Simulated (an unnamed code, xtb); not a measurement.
Ligand exchange: BH(CH3)(SH) + C2H7AlS → BH(SH)2 + C3H9Al

Species: BH(CH3)(SH), singlet; C2H7AlS `C[CH2][AlH][SH]`, singlet; BH(SH)2, singlet; C3H9Al `C[CH2][AlH][CH3]`, singlet. The partners trade CH3 for SH: B–CH3 and Al–SH bonds give way to B–SH and Al–CH3.

Shapes, held fixed at every level: PBE0-D4/def2-TZVP. Flexible molecules stand in one conformer, not always the lowest. Programs: unnamed code, xtb 6.7.1. The zero-point and thermal change to 298 K, harmonic and unscaled (PBE0-D4/def2-TZVP), is -2.9 kJ/mol.

```tsv
level	kind	ΔH(298 K) (kJ/mol)	less CCSD(T)/CBS estimate	core time (sum over the molecules)
GFN1-xTB	semi-empirical	+126.9	+70.5	–
HF/def2-SVP	Hartree–Fock	+63.7	+7.3	–
PBE-D4/def2-TZVPP	GGA	+49.9	-6.5	41 s
B3LYP-D4/def2-TZVPP	global hybrid	+53.8	-2.6	54 s
wB97M-V/def2-TZVPP	range-separated hybrid	+55.0	-1.4	2.2 min
MP2/def2-SVP	perturbation theory	+51.6	-4.8	–
CCSD(T)/def2-SVP	coupled cluster or CI	+52.3	-4.1	31 s
CCSD(T)/CBS estimate	coupled cluster or CI	+56.4	0.0	18 min
```

The highest level, CCSD(T)/CBS estimate, gives ΔH(298 K) = +56.4 kJ/mol; the levels span +49.9 to +126.9. GFN1-xTB strays far from the other rows. The column of differences is taken from that level and isn't an error. No measured value is set beside it here. The CBS estimate extrapolates MP2 from def2-TZVPP and def2-QZVPP and adds CCSD(T) − MP2 in the triple-zeta set, cores frozen. Core time is wall time times threads, on shared x86 and Arm servers, and rough.

Time and hardware: wall time, on various Intel Xeon processors (where recorded), of PBE0-D4/def2-TZVP vibrational analysis in the unnamed code (4 runs, 6 to 13 atoms), 46 s to 6.4 min each on 2 to 4 threads. Each time covers all that its run computed. Some hosts were shared, so the times are rough. The unnamed code was a development build.
